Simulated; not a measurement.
AlMe2(NH2) (C2H8AlN), relaxed as a singlet with RKS PBE-D4/def2-SVP, starting from the GFN2-xTB geometry. Force threshold 0.02 eV/Å.

Start:

```xyz
12

Al   -0.1510   -0.0814   -0.0532
C    -0.2874    1.7369    0.7533
H    -1.1066    1.7920    1.4767
H    -0.4920    2.5050    0.0014
H     0.6242    2.0420    1.2748
C     1.5772   -1.0457   -0.2955
H     1.6432   -1.4995   -1.2891
H     1.6966   -1.8631    0.4219
H     2.4488   -0.3953   -0.1798
N    -1.6497   -0.8845   -0.5860
H    -2.5889   -0.5212   -0.4822
H    -1.7145   -1.7853   -1.0422
```

```json
{"step": "1", "energy (eV)": "-10279.2900", "largest force component (eV/Å)": "0.772", "SCF passes": "26"}
{"step": "2", "energy (eV)": "-10279.3330", "largest force component (eV/Å)": "0.269", "SCF passes": "28"}
{"step": "3", "energy (eV)": "-10279.3380", "largest force component (eV/Å)": "0.117", "SCF passes": "27"}
{"step": "4", "energy (eV)": "-10279.3383", "largest force component (eV/Å)": "0.348", "SCF passes": "27"}
{"step": "5", "energy (eV)": "-10279.3450", "largest force component (eV/Å)": "0.092", "SCF passes": "27"}
{"step": "6 (rejected)", "energy (eV)": "-10279.3200", "largest force component (eV/Å)": "0.546", "SCF passes": "26"}
{"step": "7", "energy (eV)": "-10279.3479", "largest force component (eV/Å)": "0.042", "SCF passes": "26"}
{"step": "8", "energy (eV)": "-10279.3484", "largest force component (eV/Å)": "0.170", "SCF passes": "26"}
{"step": "9", "energy (eV)": "-10279.3512", "largest force component (eV/Å)": "0.042", "SCF passes": "29"}
{"step": "10", "energy (eV)": "-10279.3530", "largest force component (eV/Å)": "0.006", "SCF passes": "27"}
{"step": "11 (rejected)", "energy (eV)": "-10279.3374", "largest force component (eV/Å)": "0.438", "SCF passes": "25"}
{"step": "12", "energy (eV)": "-10279.3545", "largest force component (eV/Å)": "0.085", "SCF passes": "26"}
{"step": "13", "energy (eV)": "-10279.3553", "largest force component (eV/Å)": "0.080", "SCF passes": "27"}
{"step": "14", "energy (eV)": "-10279.3564", "largest force component (eV/Å)": "0.049", "SCF passes": "26"}
{"step": "15", "energy (eV)": "-10279.3571", "largest force component (eV/Å)": "0.035", "SCF passes": "27"}
{"step": "16", "energy (eV)": "-10279.3572", "largest force component (eV/Å)": "0.080", "SCF passes": "26"}
{"step": "17", "energy (eV)": "-10279.3578", "largest force component (eV/Å)": "0.022", "SCF passes": "28"}
{"step": "18", "energy (eV)": "-10279.3578", "largest force component (eV/Å)": "0.022", "SCF passes": "20"}
{"step": "19", "energy (eV)": "-10279.3581", "largest force component (eV/Å)": "0.013", "SCF passes": "28"}
{"step": "20", "energy (eV)": "-10279.3582", "largest force component (eV/Å)": "0.026", "SCF passes": "27"}
{"step": "21", "energy (eV)": "-10279.3583", "largest force component (eV/Å)": "0.009", "SCF passes": "22"}
```

Force components are those of the run's own axes.

End:

```xyz
12

Al   -0.1544   -0.0829   -0.0549
C    -0.2957    1.6646    0.8417
H    -1.3437    2.0058    0.9715
H     0.2423    2.4518    0.2698
H     0.1742    1.6380    1.8489
C     1.5631   -0.9852   -0.3917
H     1.4522   -1.9477   -0.9332
H     2.0959   -1.1985    0.5605
H     2.2441   -0.3418   -0.9902
N    -1.6611   -0.8902   -0.5905
H    -2.6062   -0.5201   -0.4647
H    -1.7107   -1.7936   -1.0672
```

By distances, no bond broke or formed. The bond that changes most is Al1–C2, from 1.99 to 1.97 Å (atoms count from 1).

The force fell under the threshold at step 10, but the optimiser went on and released 0.005 eV more. No frequencies were taken in this run, so the end may be a saddle point.

Run time 20 s (4 threads of Arm Neoverse V2 on a shared host).
